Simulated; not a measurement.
Results of a calculation; reference values are marked as such.
Task: These are the eigenvalues of the occupied orbitals of an atom or ion with whole-number occupations (eV). Code: a radial shooting solver on a logarithmic mesh with Libxc functionals. Model: Dirac Kohn-Sham, PBE, spin-unpolarised, spherical densities, point nucleus.

1s1/2: -130334.4
2s1/2: -26098.77
2p1/2: -25250.55
2p3/2: -20502.49
3s1/2: -7896.468
3p1/2: -7515.295
3p3/2: -6399.707
3d3/2: -5814.614
3d5/2: -5593.600
4s1/2: -3167.414
4p1/2: -2994.127
4p3/2: -2669.981
4d3/2: -2401.397
4d5/2: -2339.729
4f5/2: -1998.672
4f7/2: -1980.547

Which element is it, and in what charge state? The configuration may be excited. Open shells, if any, are shared by 2j + 1.

Result: Z = 96, curium, charge +42: Cm42+ in [Kr] 4d10 4f8. The list shows which subshells hold electrons but not how many an open one holds; the 1s level, -4789.7 hartree, gives Z - s = 97.9 by -(Z - s)^2/2, which with screening and relativity narrows Z to a few neighbours, and the depths of the outer levels then fix element, charge and occupations together.

Cost: the calculation behind this took 0.1 s of wall time on one thread (processor not recorded).
